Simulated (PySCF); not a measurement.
C₂H₄O, charge +1, doublet, geometry from GFN2-xTB (a state made from the parent by changing its charge; the spin is typed, not shown lowest).

Here is a job for PySCF.
```python
from pyscf import gto, scf, dft

mol = gto.Mole()
mol.atom = '''
    C    -1.153328    0.228734   -0.185273
    C     0.277296    0.190815    0.157747
    O     1.166441   -0.554330    0.039382
    H    -1.371203    1.065626   -0.857706
    H    -1.769831    0.375997    0.707873
    H    -1.412638   -0.723244   -0.670495
    H     0.478334    1.198967    0.670427
'''
mol.basis = 'pcseg-1'
mol.charge = 1
mol.spin = 1
mol.verbose = 4
mol.build()

mf = dft.UKS(mol)
mf.xc = 'b3lyp'
mf.kernel()
```

Task: What does this run give for the nuclear repulsion energy, total energy, number of basis functions, Mulliken (on the basis functions themselves) charges in atom order?

Result: 
```yaml
nuclear_repulsion_energy: 70.4439 Eh
total_energy: -153.425663 Ha
number_of_basis_functions: 62
Mulliken (on the basis functions themselves) charges in atom order: C1 -0.21, C2 0.21, O3 0.07, H4 0.22, H5 0.22, H6 0.21, H7 0.28
```

These values belong to the state on which the SCF converged, which isn't shown to be the lowest.
